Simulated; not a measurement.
The numbers below are computed, except where a source is named.
Species: Ac LXVIII. Configuration: [Ar] 3d4 (the NIST ground configuration). Code: a radial shooting solver on a logarithmic mesh with Libxc functionals. Model: Dirac Kohn-Sham, PBE, spin-unpolarised, spherical densities, point nucleus; open shells are shared between the two j in proportion to 2j + 1.

Normalised radial functions P(r) = r R(r) (large component), r in bohr:

```
   r/bohr * 3s1/2 (the largest magnitude, 2.87, reaches the edge; | marks zero)
 0.000803                             |   *
 0.001142                             |     *
 0.001611                             |      *
  0.00229                             |       *
 0.003256                             |         *
  0.00463                             |         *
 0.006584                             |         *
 0.009287                             |        *
  0.01321                             |   *
  0.01878                          *  |
   0.0267                  *          |
  0.03796             *               |
  0.05398                 *           |
  0.07614                             |   *
   0.1083                             |                     *
    0.154                             |                          *
   0.2189                             |              *
   0.3113                             |   *
   0.4391                             *
   0.6243                             *
   0.8877                             *
```

3s1/2: eigenvalue -9379.4 eV, 2 radial nodes at r = 0.0166, 0.0711 bohr, <r> = 0.148 bohr, 90 % of the charge inside 0.217 bohr.

Cost: the calculation behind this took 0.11 s of wall time on one thread (processor not recorded).
